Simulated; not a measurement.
Results of a calculation; reference values are marked as such.
Q: The americium ion Am10+, 85 electrons, occupied as [Hg] 6p5 (not the ground configuration). Code: a radial shooting solver on a logarithmic mesh with Libxc functionals. Model: scalar-relativistic Kohn-Sham, r2SCAN, spin-unpolarised, spherical densities, finite nucleus; meta-GGA in the generalised Kohn-Sham scheme; Fermi nuclear charge, rms radius 5.9048 fm. Some entries of the table are withheld. Estimate them.

orbital,occ.,eigenvalue (hartree),<1/r> (bohr^-1)
1s,2,-4619.691,130.0
2s,2,-881.0588,30.69
2p,6,-724.9843,(1)
3s,2,(2),11.29
3p,6,-186.9650,9.747
3d,10,-151.1840,8.997
4s,2,-64.71081,4.934
4p,6,-50.57786,4.313
4d,10,-36.89657,3.894
4f,14,-22.67103,3.553
5s,2,-19.32426,2.258
5p,6,-14.82282,1.958
5d,10,(3),1.669
6s,2,-7.15411,1.081
6p,5,(4),0.9335

A: 
(1) 2p <1/r> (bohr^-1): 25.17
(2) 3s eigenvalue (hartree): -230.1055
(3) 5d eigenvalue (hartree): -10.14038
(4) 6p eigenvalue (hartree): -5.74478

Run time: the calculation behind this needed 0.14 s on one thread (processor not recorded).
